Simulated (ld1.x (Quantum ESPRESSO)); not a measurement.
Reading a pseudo-wave (americium)

Columns: radius, all-electron u(r) and pseudo u(r) of the 5f shell (level -2.56 eV) of americium in the configuration [Xe] 4f14 5d10 5f7 6s2 6p6 6d0 7s2 7p0; PBEsol, scalar-relativistic, ultrasoft scheme, ld1.x (Quantum ESPRESSO) 7.5.

| r (bohr) | all-electron | pseudo |
| --- | --- | --- |
| 0.208 | 0.4602 | -0.0232 |
| 0.415 | -0.0203 | -0.2498 |
| 0.622 | -0.6296 | -0.6656 |
| 0.830 | -0.8881 | -0.9041 |
| 1.038 | -0.9101 | -0.9101 |
| 1.245 | -0.8331 | -0.8331 |
| 1.453 | -0.7267 | -0.7267 |
| 1.660 | -0.6210 | -0.6210 |
| 1.868 | -0.5257 | -0.5257 |
| 2.075 | -0.4443 | -0.4443 |
| 2.282 | -0.3759 | -0.3759 |
| 2.490 | -0.3188 | -0.3188 |
| 2.698 | -0.2715 | -0.2715 |
| 2.905 | -0.2325 | -0.2325 |
| 3.113 | -0.2000 | -0.2000 |
| 3.320 | -0.1731 | -0.1731 |
| 3.528 | -0.1504 | -0.1504 |
| 3.735 | -0.1313 | -0.1313 |
| 3.943 | -0.1149 | -0.1149 |
| 4.150 | -0.1010 | -0.1010 |
| 4.358 | -0.0889 | -0.0889 |
| 4.565 | -0.0785 | -0.0785 |
| 4.773 | -0.0694 | -0.0694 |
| 4.980 | -0.0615 | -0.0615 |
| 5.188 | -0.0545 | -0.0545 |
| 5.395 | -0.0484 | -0.0484 |

(1) How many radial nodes do the two functions have?

(2) At about which radius was the pseudo-wave matched?

(3) Is the pseudo-wave norm-conserving?

## Answers

(1) The all-electron 5f function has n − l − 1 = 1; the pseudo-wave has 0, since the states of the same l below it are removed with the core.

(2) 1.05 bohr, where the columns begin to agree (steps of 0.21 bohr).

(3) No, it belongs to an ultrasoft set: the norm inside the radius is not constrained, and the difference is carried by the augmentation charge.

Time and hardware: the calculation behind this needed 3.4 s of wall time on one thread (processor not recorded).
